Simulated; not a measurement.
Ni V, configuration [Ar] 3d6 (the NIST ground configuration).

Method: Dirac Kohn-Sham, AM05, spin-unpolarised, spherical densities, finite nucleus; open shells fill j = l - 1/2 first; Fermi nuclear charge, rms radius 3.7757 fm; computed with a radial shooting solver on a logarithmic mesh with Libxc functionals.

Energy parts (eV):
| part | energy |
|---|---|
| total | -41192.714 |
| kinetic | 41850.662 |
| electron-nucleus | -97533.757 |
| Hartree | 16098.515 |
| exchange-correlation | -1608.133 |

Orbitals (lengths in bohr, moments of r in powers of bohr):
orbital  occ.  eigenvalue (eV)      <r>       <r^4>
1s1/2       2        -8258.331  0.05416  0.00004002
2s1/2       2        -1044.476   0.2451    0.008767
2p1/2       2        -919.9134   0.2133    0.006363
2p3/2       4        -902.4858   0.2165    0.006690
3s1/2       2        -172.4459   0.7294      0.5991
3p1/2       2        -134.1452   0.7519      0.7485
3p3/2       4        -131.8241   0.7609      0.7837
3d3/2       4         -68.5870   0.8368       1.625
3d5/2       2         -68.2878   0.8401       1.649

The highest occupied level is 3d5/2 at -68.288 eV. The electron density at the nucleus is 1.952e+04 e/bohr^3. The density falls to 0.001 e/bohr^3 at r = 2.45 bohr.

The calculation behind this took 0.09 s of wall time on one thread (processor not recorded).
